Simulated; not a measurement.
Gas-phase electronic energies from the program, PBE0-D4/def2-TZVP geometries. CBS: MP2 limit from def2 TZ/QZ plus the TZ coupled-cluster correction, frozen cores. This one scheme is used for every species. Double bonds are as drawn, so ΔE can hold a change between cis and trans. DFT in def2-TZVPP. B3LYP here is the variant with VWN-RPA as its local correlation; programs differ in this. For Ge outer-core shells are correlated without core-valence functions, which leaves a few kJ/mol of doubt a bond. Scalar relativity is left out up to krypton. One conformer a species, not always the lowest.

Reaction (substitution at a C–Ge bond): `C/C(F)=[CH]/[GeH3]` + NH₃ → `C/C(F)=C/N` + GeH₄

| level | ΔE (kcal/mol) |
| --- | --- |
| PBE-D4 | 8.9 |
| PBE0-D4 | 9.6 |
| r2SCAN | 9.8 |
| PBE0 | 9.0 |
| B3LYP | 8.7 |
| SCS-MP2/def2-TZVPP | 13.1 |
| HF/CBS(def2) | 9.9 |
| CCSD/CBS(def2) | 12.5 |

Task: What does CCSD(T)/CBS give? (Estimate.)

Result: Computed: +12.7 kcal/mol. The listed levels differ from it by -3.8, -3.1, -2.9, -3.7, -4.0, 0.4, -2.8, -0.2 kcal/mol.

Largest T1 diagnostic among the species: 0.012.

The D4 term adds +1.0 kcal/mol with B3LYP and +0.5 kcal/mol with PBE0; it sums over pairs of atoms, weighted by their polarisabilities, and B3LYP, whose exchange is more repulsive, gets the larger term. In def2-TZVPP, CCSD(T) changes the Hartree–Fock value by +2.5 kcal/mol (the triples alone add +0.3 kcal/mol) and MP2 changes it by +3.8 kcal/mol. From PBE to PBE0 (25 % exact exchange), in def2-TZVPP and without D4, ΔE moves by +0.7 kcal/mol.

CCSD(T)/CBS has its own doubt, a few kJ/mol and more with outer-core shells, so smaller differences from it don't rank the levels.

Wall times of runs on species here (4 to 12 atoms): PBE0-D4/def2-TZVPP single point (4 runs), 0.46 to 3.9 s each; PBE-D4/def2-TZVPP single point (4 runs), 0.8 to 3.1 s each; PBE0-D4/def2-TZVP relaxation (4 runs), 2.4 s to 2.2 min each; PBE0-D4/def2-TZVP vibrational analysis (3 runs), 7.5 s to 3.8 min each; CCSD(T)/def2-TZVPP single point (4 runs), 1.6 s to 6.5 min each. They ran on 2 to 4 threads of various AMD EPYC, Arm Neoverse and Intel Xeon processors (where recorded). Some hosts were shared, and the program was a development build.
